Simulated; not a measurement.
Ideal-gas functions of CH₂GeNO (`O=C=[N][GeH2]`) radical at 298.15 K and 1 bar, from a frequency run at PBE0-D4/def2-TZVP.

Molar mass 116.64 g/mol, point group C1 (symmetry number 1), electronic degeneracy 2, moments of inertia 8.057, 276.283, 280.428 u Å². Harmonic wavenumbers (cm⁻¹, unscaled): 47, 103, 489, 632, 637, 661, 683, 836, 1458, 2080, 2130, 2374.

Use S(trans) = R[1.5 ln M + 2.5 ln T − 1.1517]; rotational temperatures θ = 24.2544 K / I; S(rot) = R[ln(√π/σ · √(T³/θAθBθC)) + 1.5]; for each mode x = 1.438777 ν̃/T, S = R[x/(eˣ − 1) − ln(1 − e⁻ˣ)] and H = RT x/(eˣ − 1); 1 cm⁻¹ = 0.0119627 kJ/mol; R = 8.31446 J/(mol·K).

**Question.** By hand: the entropy, in J/(mol·K).

**Answer.** Translation 168.2. Rotation: θ = 3.0104, 0.0878, 0.0865 K, giving 104.0. Vibration, mode by mode: 20.67, 14.21, 2.87, 1.66, 1.63, 1.49, 1.37, 0.75, 0.06, 0.00, 0.00, 0.00, in all 44.7. Electronic 5.8. Sum 322.7 J/(mol·K).

**Question.** By hand: H − E and G − E in kJ/mol, counted from the electronic energy.

**Answer.** Zero-point energy ½ × 12130 × 0.0119627 = 72.6; thermal vibration 6.3; translation, rotation and pV give 4 RT = 9.9. H − E = 88.8 kJ/mol, and G − E = 88.8 − 298.15 × 322.7/1000 = -7.4 kJ/mol.

Vibration gives 14 % of the entropy, 34.9 J/(mol·K) of it from the modes under 150 cm⁻¹: soft modes count most, and the harmonic formula is weakest for them. The sum counts one conformer and one mirror image; others add a mixing term.

Wall-clock times of runs on this molecule (6 atoms): PBE0-D4/def2-TZVP relaxation, 51 s; PBE0-D4/def2-TZVP vibrational analysis, 65 s. They ran on 4 threads of Arm Neoverse V1. The hosts were shared, so the times are rough. The program was a development build.
